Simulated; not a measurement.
`[SiH3][SiH2][O][GeH3]` + `O[SiH3]` → `[SiH3][O][GeH3]` + `O[SiH2][SiH3]` at 500 K and 1 bar (ligand exchange at a Ge–O bond).

Gas-phase electronic energies from the program, PBE0-D4/def2-TZVP geometries. CCSD(T)/CBS adds triple-zeta CCSD(T) − MP2 to the extrapolated MP2 energy (def2 sets, frozen cores). For Ge outer-core shells are correlated without core-valence functions, which leaves a few kJ/mol of doubt a bond. Scalar relativity is left out up to krypton. Each species was taken in one conformer, which may not be the lowest.

```json
{"species": "`[SiH3][SiH2][O][GeH3]`", "CCSD(T)/CBS energy (Eh)": "-2734.29409", "H − E (kJ/mol)": "239.8", "S (J/(mol·K))": "487.1"}
{"species": "`O[SiH3]`", "CCSD(T)/CBS energy (Eh)": "-366.69042", "H − E (kJ/mol)": "127.4", "S (J/(mol·K))": "292.9"}
{"species": "`[SiH3][O][GeH3]`", "CCSD(T)/CBS energy (Eh)": "-2444.01593", "H − E (kJ/mol)": "179.6", "S (J/(mol·K))": "400.7"}
{"species": "`O[SiH2][SiH3]`", "CCSD(T)/CBS energy (Eh)": "-656.96789", "H − E (kJ/mol)": "187.7", "S (J/(mol·K))": "379.8"}
```

H − E and S are ideal-gas, rigid-rotor, harmonic terms from PBE0-D4/def2-TZVP, for one conformer and one mirror image of each species. 1 Eh = 2625.50 kJ/mol, R = 8.31446 J/(mol·K).

Q: By hand: ΔE, ΔH, ΔS and ΔG.

A: ΔE = (-2444.01593) + (-656.96789) − (-2734.29409) − (-366.69042) = 0.00069 Eh = 1.8 kJ/mol. Δ(H − E) = 179.6 + 187.7 − 239.8 − 127.4 = 0.1, so ΔH = 1.9 kJ/mol. ΔS = 400.7 + 379.8 − 487.1 − 292.9 = 0.5 J/(mol·K). ΔG = 1.9 − 500 × (0.5)/1000 = 1.6 kJ/mol.

Q: By hand: the equilibrium constant, and the temperature at which ΔG would vanish if ΔH and ΔS stayed fixed.

A: log₁₀ K = −ΔG/(RT ln 10) = -0.2. ΔG = 0 at ΔH/ΔS = 3800 K, far beyond where these terms or the molecules hold.

The number of gas molecules stays the same, so ΔS is small and ΔH decides. The sign of ΔG lies within the doubt. A doubt of 5 kJ/mol in ΔE shifts log₁₀ K by 0.5 here. Other conformers and mirror images would add mixing entropy, several J/(mol·K) or more a flexible species. Modes under 60 cm⁻¹, often nearly free rotors, make the harmonic entropy too high. These are equilibria of isolated gas molecules and say nothing of rates. Largest T1 diagnostic: 0.013 (customary marks: 0.02 for closed shells, 0.045 for open ones).

Wall times of runs on species here (6 to 12 atoms): PBE0-D4/def2-TZVP relaxation (4 runs), 6 to 26 s each; PBE0-D4/def2-TZVP vibrational analysis (4 runs), 22 s to 1.8 min each. They ran on 2 to 4 threads of AMD EPYC 7R13 or Intel Xeon 6975P-C (where recorded). Some hosts were shared, and the program was a development build.
